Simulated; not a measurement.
CaF2, charge -1, doublet, geometry from GFN2-xTB (such geometries of metal compounds can be far from the true shape) (a state made from the parent by changing its charge; the spin is typed, not shown lowest) (a gas-phase anion, which may not be bound at this level).

The program was given this input:
Input:
```yaml
crystal:
  periodic: [false, false, false]
  atoms:
    - {symbol: Ca, position_ang: [0.00000000, 0.00000000, 0.00000000]}
    - {symbol: F, position_ang: [0.00000000, 0.00000000, 1.88609121]}
    - {symbol: F, position_ang: [-0.00000000, -0.00000000, -1.88609121]}
basis:
  gaussian:
    orbitals: def2-SVPD
hamiltonian:
  xc: {name: wB97X}
total_charge: -1
magnetization: {spin_polarized: true, initial_magnetization: 1}
accuracy: high
```

Question: Estimate the number of basis functions that WB97X/def2-SVPD run with an electronic-structure code returns for this input.

Answer: 73

Question: What total energy does WB97X/def2-SVPD give?

Answer: -877.1568 Eh

Question: What <S^2> does WB97X/def2-SVPD give?

Answer: 0.750

A gas-phase anion may not be bound at this level; its values then depend on the basis.
